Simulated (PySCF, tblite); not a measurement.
Compound: C5H13GeNSi.
Structure used (GFN2-xTB), in Å, numbered top down from 1:
```
atom  x, y, z in Å
C1     1.3316   -0.5341   -1.5706
C2     1.2601   -0.6145   -0.0513
C3     2.6534   -0.5652    0.5619
Ge4    0.1364    0.8715    0.6837
C5    -1.7155    0.8860   -0.0818
Si6   -2.6650   -0.7428    0.2541
C7    -2.4085    1.9766    0.5071
N8    -2.9669    2.8421    1.0106
H9     1.7659    0.4166   -1.8795
H10    0.3390   -0.6197   -2.0119
H11    1.9506   -1.3359   -1.9714
H12    0.7921   -1.5642    0.2272
H13    3.1507    0.3682    0.3020
H14    2.5993   -0.6310    1.6475
H15    3.2633   -1.3910    0.1976
H16    0.7709    2.2132    0.3860
H17    0.0327    0.7855    2.1874
H18   -1.6507    1.0578   -1.1589
H19   -4.0268   -0.5904   -0.2550
H20   -2.6590   -1.0116    1.6907
H21   -1.9624   -1.8004   -0.4791
```

Jobs on this species (21 atoms, 96 electrons) with PySCF (density fitting) and tblite. Hardware of each: one thread of an Arm Neoverse N1, no GPU, shared host. Other jobs ran on the host; a repeat could differ by tens of per cent or more.

```tsv
level and settings	work	basis functions	SCF cycles	wall time
PBE0/pcSseg-1	shieldings, charges and field gradients	232	?	?
GFN2-xTB	Hessian by finite differences	–	–	–
GFN2-xTB	L-BFGS relaxation	–	–	–
```

**Question.** Fill in the missing figures.

**Answer.** 
- PBE0/pcSseg-1; shieldings, charges and field gradients: 1.8 min, 13 SCF cycles
